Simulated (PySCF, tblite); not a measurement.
Isomers of C6H9O (doublet state). All values are computed: GFN2-xTB (tblite) harmonic vibrations without scaling, gas phase. The method is semi-empirical: single wavenumbers can be off by several per cent or more. One conformer each. Open shells enter through the occupations alone, without spin polarisation, and single modes of such species can be off by tens of per cent.

Electronic energies: B3LYP/pcH-1 single points on the GFN2-xTB geometries (PySCF, gas phase).

```
                SMILES  electronic energy, lowest = 0 (kJ/mol)
        C[C]1CC=C(C)O1                                    31.5
       C=[C]C(=O)C(C)C                                    89.5
C=C[C@@H]1[CH][C@H]1OC                                   247.5
          CCC1=[C]CCO1                                   159.7
         CCC1=CC[CH]O1                                    56.2
    C=C[C@@H]([C]=O)CC                                    55.6
       C=CC(=O)[C](C)C                                     0.0
```

Task: How do GFN2-xTB zero-point energies change the relative energies?

Result: 
```
                SMILES  ZPE (kJ/mol)  of it from modes above 1550 cm⁻¹  electronic (kJ/mol)  with ZPE, lowest = 0 (kJ/mol)  lowest mode (cm⁻¹)  rings
       C=CC(=O)[C](C)C         340.2                             173.1                  0.0                            0.0                  51      0
        C[C]1CC=C(C)O1         344.4                             170.0                 31.5                           35.7                  84      1
    C=C[C@@H]([C]=O)CC         343.9                             184.6                 55.6                           59.3                  26      0
         CCC1=CC[CH]O1         346.4                             171.7                 56.2                           62.5                  38      1
       C=[C]C(=O)C(C)C         338.8                             183.1                 89.5                           88.2                  10      0
          CCC1=[C]CCO1         350.7                             171.3                159.7                          170.3                  47      1
C=C[C@@H]1[CH][C@H]1OC         339.3                             172.7                247.5                          246.7                  63      1
```

The zero-point energies span 11.9 kJ/mol, from `C=[C]C(=O)C(C)C` to `CCC1=[C]CCO1`. The order is unchanged.

Task: And how do the electronic energies of GFN2-xTB itself compare?

Result: `C=CC(=O)[C](C)C` 70.1; `C[C]1CC=C(C)O1` 0.0; `C=C[C@@H]([C]=O)CC` 134.2; `CCC1=CC[CH]O1` 20.8; `C=[C]C(=O)C(C)C` 127.9; `CCC1=[C]CCO1` 136.3; `C=C[C@@H]1[CH][C@H]1OC` 237.6 kJ/mol, lowest = 0. Against the energies above, taken from the same isomer `C=CC(=O)[C](C)C`, the largest difference is 105.5 kJ/mol.

Task: What do entropy and thermal enthalpy add at 298.15 K and 1 bar (rigid rotor, harmonic oscillator, one conformer each)?

Result: 
```
                SMILES  point group  symmetry number  S (J/(mol K))  H − H(0) (kJ/mol)  ZPE + H − H(0) − TS (kJ/mol)
       C=CC(=O)[C](C)C           Cs                1          387.3              25.50                         250.2
        C[C]1CC=C(C)O1           C1                1          368.6              23.33                         257.8
    C=C[C@@H]([C]=O)CC           C1                1          392.8              25.24                         252.0
         CCC1=CC[CH]O1           C1                1          362.3              22.25                         260.7
          CCC1=[C]CCO1           C1                1          367.4              22.54                         263.7
C=C[C@@H]1[CH][C@H]1OC           C1                1          374.2              23.89                         251.6
```

S holds R ln(2S + 1) for the spin.

Not tabulated: `C=[C]C(=O)C(C)C` (lowest mode only 10 cm⁻¹).

Wall time of the runs with 16 atoms in the input: PySCF (7 runs), 52 to 60 s each. They ran on one thread of Arm Neoverse V1 or Arm Neoverse V2. Each time covers all that its run computed. The hosts were shared with other jobs, which can slow a run.
